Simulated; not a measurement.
`C[Se][Zr]([F])([F])[F]` at its PBE0-D4/def2-TZVP geometry, where that method's forces vanish. Charge 0, multiplicity 1. Zr: def2 effective core potential.

```xyz
9

C    -0.3202    0.4368    1.4892
Se    0.9608   -0.9975    1.0371
Zr    0.3808   -0.4983   -1.3905
F    -1.4882   -0.7351   -1.6213
F     1.3664   -1.6456   -2.5259
F     0.7747    1.3255   -1.7391
H    -1.1112    0.0023    2.0949
H     0.2172    1.2038    2.0412
H    -0.7803    0.9082    0.6145
```

What forces (eV/Å) does B3LYP-D4/def2-TZVPP give on these atoms in the Gaussian-basis code of the program? (An estimate is asked.)

Computed: 
```
C1  -0.238  0.275  0.121
Se2  0.255 -0.273  0.130
Zr3  0.028 -0.031 -0.003
F4  -0.306 -0.046 -0.032
F5   0.165 -0.192 -0.178
F6   0.073  0.298 -0.052
H7   0.046  0.050 -0.032
H8  -0.057 -0.043 -0.028
H9   0.034 -0.037  0.073
```

B3LYP here is the variant with VWN-RPA as its local correlation; programs differ in this.

Wall-clock times of runs on this molecule (9 atoms): PBE0-D4/def2-TZVPP single point, 6.5 s; PBE0-D4/def2-TZVP relaxation, 4.7 min. They ran on 4 threads of Arm Neoverse V1. The hosts were shared, and the program was a development build.
